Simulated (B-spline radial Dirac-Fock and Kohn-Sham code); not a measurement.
## Rn³⁺: non-radiative channels of the N7 vacancy

System: radon as Rn³⁺ in the configuration 1s2 2s2 2p6 3s2 3p6 3d10 4s2 4p6 4d10 4f14 5s2 5p6 5d10 6s2 6p3.

Method: one-electron (LDA, Dirac) transition rates at Dirac-Fock energies. Computed with a radial atomic solver. Kinetic energies are configuration averages from the vacuum level; the two-hole energies are estimated from single-hole states.

```csv
transition,kinetic energy (eV),width (meV),share (%)
N7-O2P3,–,0.775,0.9
N7-O3P1,24.48,5.25,6.2
N7-O3P2,39.35,0.938,1.1
N7-O3P3,44.83,3.48,4.1
N7-O4O4,69.08,2.05,2.4
N7-O4O5,73.46,28.1,33.1
N7-O5O5,78.25,32.9,38.8
N7-O4P1,105.3,0.461,0.5
N7-O5P1,109.8,2.33,2.7
N7-O5P2,124.5,1.14,1.3
N7-O4P3,125.4,2.05,2.4
N7-O5P3,130.0,4.84,5.7
```

A dash stands for an energy that rests on an unreliable hole state.

The listed channels hold 99 % of the non-radiative rate. Summed by principal shells, of 0.0850 eV in all: NOO 74.3 %, NOP 25.4 %, NPP 0.3 %.
